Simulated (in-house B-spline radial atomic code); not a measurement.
Spin-orbit splittings of orbital energies (j = l + 1/2 less j = l - 1/2) and ratios of mean radii (lower j over upper j) along the 7-electron series, configuration [He] 2s2 2p3. Computed with a radial B-spline atomic code at the basis-set limit: Dirac-Hartree-Fock, average of the configuration, finite nuclei.

For ions that NIST doesn't list, the configuration is carried over from the isoelectronic series.

```tsv
ion	Z	splitting of 2p (eV)	radius ratio of 2p
Lr96+	103	7221.01	0.76611
Rf97+	104	7599.96	0.76018
Db98+	105	7998.02	0.75411
Sg99+	106	8416.27	0.7479
Bh100+	107	8855.85	0.74155
Hs101+	108	9318.1	0.73505
Mt102+	109	9803.77	0.72841
Ds103+	110	10314.9	0.72161
Rg104+	111	10853.1	0.71464
Cn105+	112	11419.7	0.70751
Fl107+	114	12645.8	0.69271
Mc108+	115	13309.6	0.68503
Lv109+	116	14009.7	0.67716
Ts110+	117	14749.3	0.66908
Og111+	118	15530.9	0.6608
```

With what power of Z does the column «splitting of 2p (eV)» change over this range?

A fit of the logarithm of its size against log Z from Z = 103 to 118 has slope 5.63. An unscreened hydrogenic electron would give 4 at low Z; screening makes the apparent power larger near the neutral end, and relativity raises it again at high Z.

Run times: 15 timed runs behind this needed 0.25 to 0.64 s of wall time each (median 0.35 s), on one thread (processor not recorded).
